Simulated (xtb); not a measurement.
HS (SMILES [SH]), doublet, geometry from GFN2-xTB.

Input for xtb:
```
$ xtb mol.xyz --gfn 2 --uhf 1 --opt --json

# file mol.xyz
2

S     -0.00000000    -0.00000000    -0.07826331
H      0.00000000     0.00000000     1.25221295
```

Question: Estimate the total energy at the end of the optimisation that GFN2-xTB (xtb) returns for this input.

Answer: -3.7029 Eh

Question: What dipole moment does GFN2-xTB give?

Answer: 1.46 D
